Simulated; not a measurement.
LaCp2F(THF) (C₁₄H₁₈FLaO), relaxed as a singlet with RKS PBE-D4/def2-SVP, starting from the GFN2-xTB geometry. Force threshold 0.03 eV/Å.

In the def2 sets La takes a core potential; there is no spin–orbit coupling.

Start:

Cartesian coordinates in Å:
```
La -0.7380 0.9664 0.1240
C -0.4586 3.2638 -1.1344
C -1.4412 2.5276 -1.8420
C -0.7981 1.4319 -2.4678
C 0.5785 1.4939 -2.1491
C 0.7889 2.6246 -1.3294
H -0.6065 4.2359 -0.6776
H -2.4696 2.8295 -2.0020
H -1.2596 0.7512 -3.1729
H 1.3557 0.8773 -2.5844
H 1.7531 3.0170 -1.0310
C -0.9313 1.9560 2.5269
C 0.4161 2.1983 2.1602
C 1.0833 0.9536 2.1017
C 0.1554 -0.0570 2.4436
C -1.0874 0.5595 2.7098
H -1.6602 2.7118 2.7972
H 0.8885 3.1712 2.0996
H 2.1510 0.8179 1.9784
H 0.3903 -1.1002 2.6183
H -1.9695 0.0693 3.1020
F -2.5295 0.0760 -0.0288
O 0.2157 -1.2532 -0.4808
C -0.7866 -2.2956 -0.4922
C -0.0481 -3.6276 -0.6303
C 1.3481 -3.2825 -0.1178
C 1.5032 -1.8576 -0.6323
H -1.4787 -2.1062 -1.3191
H -1.3421 -2.2338 0.4518
H -0.5252 -4.4185 -0.0572
H 0.0014 -3.9337 -1.6756
H 1.3692 -3.2935 0.9721
H 2.1189 -3.9488 -0.4961
H 2.2283 -1.2648 -0.0701
H 1.7848 -1.8597 -1.6948
```

```
step  energy (eV)  largest force component (eV/Å)  SCF passes
   1  -20401.0026                           3.915          23
   2  -20402.2116                           0.579          21
   3  -20402.3946                           0.518          26
   4  -20402.4844                           0.268          28
   5  -20402.5094                           0.140          21
   6  -20402.5147                           0.082          21
   7  -20402.5178                           0.067          21
   8  -20402.5205                           0.049          21
   9  -20402.5225                           0.043          21
  10  -20402.5238                           0.043          21
  11  -20402.5249                           0.109          21
  12  -20402.5261                           0.112          22
  13  -20402.5272                           0.068          22
  14  -20402.5280                           0.018          22
  15  -20402.5285                           0.025          21
```

Force components are those of the run's own axes.

End:

```xyz
35

La   -0.9190    0.9369    0.0306
C    -0.2603    3.3881   -1.2313
C    -1.2469    2.8042   -2.0856
C    -0.6634    1.6758   -2.7244
C     0.6883    1.5644   -2.2724
C     0.9396    2.6279   -1.3595
H    -0.3863    4.2952   -0.6238
H    -2.2744    3.1657   -2.2306
H    -1.1614    1.0173   -3.4491
H     1.4208    0.8188   -2.6124
H     1.8904    2.8353   -0.8500
C    -1.0077    1.8160    2.7237
C     0.2785    2.2319    2.2613
C     1.0818    1.0674    2.0922
C     0.2916   -0.0668    2.4525
C    -0.9968    0.3957    2.8481
H    -1.8503    2.4766    2.9743
H     0.6010    3.2680    2.0901
H     2.1358    1.0527    1.7794
H     0.6335   -1.1117    2.4719
H    -1.8340   -0.2270    3.1917
F    -2.9788    0.2025   -0.1162
O    -0.0739   -1.4033   -0.5966
C    -0.9038   -2.5562   -0.2641
C    -0.0068   -3.7645   -0.5161
C     1.3807   -3.2151   -0.1485
C     1.3192   -1.7945   -0.7068
H    -1.8160   -2.5139   -0.8907
H    -1.2072   -2.4783    0.8045
H    -0.3056   -4.6433    0.0877
H    -0.0391   -4.0583   -1.5867
H     1.5088   -3.1926    0.9546
H     2.2168   -3.8012   -0.5770
H     1.9330   -1.0626   -0.1417
H     1.6119   -1.7510   -1.7791
```

By distances, no bond broke or formed. The bond that changes most is La1–C3, from 2.61 to 2.84 Å (atoms count from 1).

The force fell under the threshold at step 14, but the optimiser went on. No frequencies were taken in this run, so the end may be a saddle point.

Run time 58 s (2 threads of AMD EPYC 7R13 on a shared host and a share (18 GiB) of an NVIDIA H100 80GB HBM3), peak host memory 1 GiB.
